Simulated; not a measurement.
Results of a calculation; reference values are marked as such.
The scandium ion Sc3+, configuration [Ar]. Level of theory: Dirac Kohn-Sham, PBE, spin-unpolarised, spherical densities, point nucleus; speed of light set to 171.295 atomic units (1.25 times the physical value, a model run) (a radial shooting solver on a logarithmic mesh with Libxc functionals).

Unscreened Slater integrals over Kohn-Sham orbitals (cm^-1). Large and small components are both included. Empty in this configuration: 3d3/2.

integral          value
F0(3p3/2,3p3/2)  175110
F2(3p3/2,3p3/2)   88429
F0(3p3/2,3p1/2)  175450
G2(3p3/2,3p1/2)   88575
F0(3p3/2,3s1/2)  180650
G1(3p3/2,3s1/2)  120440
F0(3p3/2,2p3/2)  237480
F2(3p3/2,2p3/2)   45709
G0(3p3/2,2p3/2)   18065
G2(3p3/2,2p3/2)   18633
F0(3p3/2,3d3/2)  159840
F2(3p3/2,3d3/2)   76941
G1(3p3/2,3d3/2)   96030
G3(3p3/2,3d3/2)   58286
F0(3p1/2,3p1/2)  175790
F0(3p1/2,3s1/2)  181020
G1(3p1/2,3s1/2)  120700
F0(3p1/2,2p3/2)  238330
G2(3p1/2,2p3/2)   18651
F0(3p1/2,3d3/2)  160120
G1(3p1/2,3d3/2)   96199
F0(3s1/2,3s1/2)  186800
F0(3s1/2,2p3/2)  247970
G1(3s1/2,2p3/2)   20079
F0(3s1/2,3d3/2)  164430
G2(3s1/2,3d3/2)   73266
F0(2p3/2,2p3/2)  650760
F2(2p3/2,2p3/2)  304840
F0(2p3/2,3d3/2)  203500
F2(2p3/2,3d3/2)   34939
G1(2p3/2,3d3/2)   23941
G3(2p3/2,3d3/2)   13533
F0(3d3/2,3d3/2)  147950
F2(3d3/2,3d3/2)   70213

The run behind this took 0.07 s of wall time on one thread of Arm Neoverse V2. The host was shared with other jobs.
